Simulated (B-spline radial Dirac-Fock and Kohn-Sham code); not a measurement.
## Satellites and hypersatellites of the K lines of No⁷⁺

System: No⁷⁺ in the configuration [Rn] 5f9.

Calculated with a radial atomic solver, using Dirac-Fock (average of configuration) total-energy differences with a finite nucleus, the Breit interaction including its frequency dependence, and self-energy and vacuum-polarisation corrections. Each two-hole energy is an average over J within one jj subconfiguration, not an observable level; in light atoms, where LS coupling holds, the j-resolved values are not observed lines, and for a K spectator the Kα1 hypersatellite is nearly forbidden. Electron correlation is not included.

Lines without a spectator: Kα2 (K-L2) 120942.1 eV, Kα1 (K-L3) 127347.2 eV, Kβ3 (K-M2) 141957.1 eV, Kβ1 (K-M3) 143483.8 eV. Shifts in eV with one spectator hole (a dash: not computed, or left out as unreliable):

```
spectator hole      Kα2      Kα1      Kβ3      Kβ1
        K (1s)  +1705.2  +1982.7  +2256.6  +2324.2
    L2 (2p1/2)   +257.8   +394.9        –   +640.2
    L3 (2p3/2)   +117.4   +157.0   +344.7        –
    M2 (3p1/2)        –    +70.8   +111.4   +135.0
    M3 (3p3/2)   +21.17        –    +67.5    +73.5
    M4 (3d3/2)    +5.17    +4.23        –        –
    M5 (3d5/2)    -1.36    +5.48        –        –
```

Run: 88 s of CPU time on 1 thread of Neoverse-N1 (shared host), peak memory 0.62 GiB.
